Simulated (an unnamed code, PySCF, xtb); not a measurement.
Zero-point energy: B3LYP/LANL2DZ with its ECPs against CCSD(T) for 7 period-4 main-group species (kcal/mol; each level at its own relaxed geometries; xtb for GFN1-xTB, GFN2-xTB; PySCF for B3LYP/LANL2DZ with its ECPs; the unnamed code for the rest; where no basis is named, def2-TZVP; correlated levels with the program's default frozen cores; DFT functionals carry a dispersion term only where D3 is named; B3LYP without a tag has the VWN-RPA local term).

```tsv
species	quantity	B3LYP/LANL2DZ with its ECPs	GFN1-xTB	GFN2-xTB	B3LYP/6-31G*	CCSD(T)	B3LYP/LANL2DZ with its ECPs − CCSD(T)
[GaHF]+, singlet	harmonic zero-point energy	5.14	4.93	3.89	5.45	5.62	-0.48
GeHF, singlet	harmonic zero-point energy	4.51	4.53	3.58	4.64	4.84	-0.33
GeH2, singlet	harmonic zero-point energy	6.67	6.99	5.85	6.73	6.98	-0.31
[AsH4]+, singlet	harmonic zero-point energy	20.07	19.81	17.91	20.25	20.51	-0.44
hydrogen selenide, singlet	harmonic zero-point energy	8.11	8.41	7.44	8.46	8.59	-0.48
[GaH2]+, singlet	harmonic zero-point energy	7.56	7.34	5.28	7.73	8.02	-0.46
GaH3, singlet	harmonic zero-point energy	11.33	11.49	9.71	11.47	11.81	-0.48
```

Over these rows B3LYP/LANL2DZ with its ECPs lies above CCSD(T) in 0 and below it in 7. Mean signed difference -0.43 kcal/mol (median -0.46), mean absolute 0.43 kcal/mol. Range: -0.48 ([GaHF]+, singlet) to -0.31 (GeH2, singlet); the mean absolute value is 4.5 % of the mean CCSD(T) value.

CCSD(T) is a level with limits of its own, so these are differences from it and not errors. Atoms up to krypton are treated without relativity. How the rows were picked: each rests on the lowest structure that CCSD(T) found for a species, here main-group singlets alone, and only if it has the bonds drawn (isomer and cluster sets apart). 7 such values of this class stand on points that pass the checks (modes over 15 cm⁻¹, clear bonding, no singlet with degenerate open orbitals and, where defined, T1 under 0.022 for singlets or 0.03 for open shells and <S²> within 0.1 of the pure value); d metals and atoms beyond krypton are not taken. For 7 of them B3LYP/LANL2DZ with its ECPs reaches like points (same bonds, angles within 12°, torsions within 30°, angle sums at three-coordinate atoms within 8°) that pass too. All of them are shown. Differences are taken before rounding.

GeHF, singlet: The run left the line of its start without a push: numerical noise or an electronic solution of lower symmetry bent it.
GeHF, singlet, GeH2, singlet: The log notes that the restricted HF determinant, a minimum among restricted ones, is lowered by spin polarisation, as is common in HF with low-lying triplets, stretched bonds or diradicals.
